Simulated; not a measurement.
Values are calculated unless marked as measured or tabulated.
At30+, 55 electrons, occupied as [Kr] 4d10 4f9 (the NIST ground configuration). Level of theory: scalar-relativistic Kohn-Sham, PBE, spin-polarised, spherical densities, finite nucleus; open shells are filled with parallel spins first (spin-orbit coupling, left out, can overturn this in heavy ions); Fermi nuclear charge, rms radius 5.5391 fm (a radial shooting solver on a logarithmic mesh with Libxc functionals).

Local quantities along the radius. ELF = 1/(1 + alpha^2) is the electron localisation function; alpha = (tau - tau_W)/tau_unif compares the Pauli kinetic energy density with that of the uniform gas (summed over spins); r v_xc is r times the local exchange-correlation potential of spin up (hartree bohr); 4 pi r^2 rho is in e/bohr; -r V(r) is the screened charge that the Kohn-Sham potential of spin up presents (atomic units). tau is taken from the large components.

r (bohr)	ELF	alpha	r v_xc	4 pi r^2 rho	-r V(r)
0.0009966	1.000	0.02196	-0.1533	14.66	84.52
0.001287	0.999	0.02413	-0.1720	20.85	84.36
0.001663	0.999	0.02726	-0.1961	29.22	84.15
0.002165	0.999	0.03207	-0.2271	40.56	83.87
0.002797	0.998	0.03921	-0.2630	54.35	83.53
0.003613	0.997	0.05056	-0.3041	70.55	83.09
0.004705	0.995	0.07037	-0.3508	88.49	82.52
0.006078	0.989	0.1051	-0.3975	104.6	81.81
0.007851	0.971	0.1722	-0.4421	116.1	80.94
0.01022	0.909	0.3167	-0.4810	119.8	79.82
0.01321	0.729	0.6095	-0.5084	115.2	78.48
0.0172	0.447	1.112	-0.5279	107.4	76.79
0.02221	0.334	1.413	-0.5558	107.7	74.81
0.02869	0.454	1.096	-0.6477	124.0	72.49
0.03736	0.676	0.6925	-0.7833	150.7	69.68
0.04826	0.738	0.5955	-0.8771	162.6	66.50
0.06234	0.578	0.8553	-0.9031	147.2	62.87
0.08118	0.356	1.344	-0.9039	128.1	58.69
0.1049	0.490	1.020	-1.050	139.0	54.40
0.1355	0.705	0.6463	-1.221	151.8	49.92
0.1764	0.583	0.8455	-1.217	119.1	45.27
0.2278	0.285	1.585	-1.144	83.47	40.94
0.2943	0.540	0.9223	-1.376	90.07	37.15
0.3832	0.747	0.5817	-1.507	86.47	33.97
0.495	0.635	0.7576	-1.304	45.75	32.01
0.6395	0.245	1.756	-0.8569	12.05	30.97
0.8327	0.018	7.436	-0.6151	1.340	30.62
1.076	0.000	55.34	-0.3284	0.06167	30.33
1.389	0.000	853.2	-0.09167	0.0008780	30.09

On this mesh the ELF has minima near r = 0.022, 0.081, 0.23 bohr, which separate the shells, and maxima near 0.048 (0.74), 0.14 (0.71), 0.38 (0.75).

Time and hardware: the run behind this took 0.21 s of wall time on one thread (processor not recorded).
